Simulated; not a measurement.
Input (PBE0/def2-TZVPD):

Input:
```yaml
crystal:
  periodic: [false, false, false]
  atoms:
    - {symbol: Be, position_ang: [0.00000000, 0.00000000, 0.00000000]}
    - {symbol: Cl, position_ang: [-0.00000000, -0.00000000, -1.80410498]}
    - {symbol: Cl, position_ang: [0.00000000, 0.00000000, 1.80410498]}
basis:
  gaussian:
    orbitals: def2-TZVPD
hamiltonian:
  xc: {name: PBE0}
total_charge: -1
magnetization: {spin_polarized: true, initial_magnetization: 1}
```

Output:

```
WARN dft: RAYON_NUM_THREADS=1 ignored (pool sized by the plan → 1); use --threads N
Functional definition: PBE0
integrals: 0.04 GiB planned
773 factors; their error is unknown
mean field: 0.47 GiB planned
mean field evaluation 1: about -25441.2544 eV, gradient 9.8e0 eV
mean field evaluation 2: about -25441.4705 eV, gradient 9.2e0 eV
mean field evaluation 4: about -25441.8425 eV, gradient 5.3e-1 eV
mean field evaluation 8: about -25441.9027 eV, gradient 6.7e-2 eV
mean field evaluation 16: about -25441.9029 eV, gradient 3.8e-5 eV
mean field evaluation 32: about -25441.1990 eV, gradient 1.0e-1 eV
mean field evaluation 64: about -25441.5676 eV, gradient 2.4e0 eV
mean field -25441.90291493 eV, -934.9726869824 hartree, gradient 1.2e-5 eV, S^2 0.750856; 13 other end points of the search recorded, 0 dependent functions left out
reference -25441.90293840 eV, -934.9726878449 hartree; 20, 19 occupied and 94, 95 virtual orbitals, 773 factors
Total energy: -25441.90293840 eV, -934.9726878449 hartree
```
